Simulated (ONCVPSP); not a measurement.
## PW91 ONCV dataset for rhenium (Re), scalar-relativistic all-electron reference.

```json
{"Element": "rhenium", "Generator": "ONCVPSP 4.0.1", "Type": "optimised norm-conserving Vanderbilt (ONCV)", "Functional": "PW91", "Relativity": "scalar-relativistic", "Frozen core": "[Kr] 4d10 4f14", "Valence charge": "15", "Reference configuration": "5s2 5p6 5d5 6s0.5 (charge +1.5)", "Partial waves": "5s+6s: rc 1.30 bohr, ncon 3, nbas 7, qcut 10.6 1/bohr, 2 projectors; 5p: rc 1.65 bohr, ncon 3, nbas 6, qcut 9.4 1/bohr, 2 projectors, debl 2.6 Ha; 5d: rc 2.70 bohr, ncon 4, nbas 8, qcut 4.7 1/bohr, 1 projector", "Local potential": "polynomial inside 0.85 bohr (lpopt 3, dvloc0 0 Ha)", "Core correction": "Teter function, fcfact 4.5, rcfact 1.15"}
```

Is a potential produced?

No. ONCVPSP 4.0.1 stopped with "ERROR pspot: first pseudo wave function has node, program will stop": the optimised pseudo-wave of the first projector has a node, so the radial equation cannot be inverted for a potential. It happened in the s channel.

Run time: the ONCVPSP run behind this lasted 0.16 s of wall time on one thread (processor not recorded).
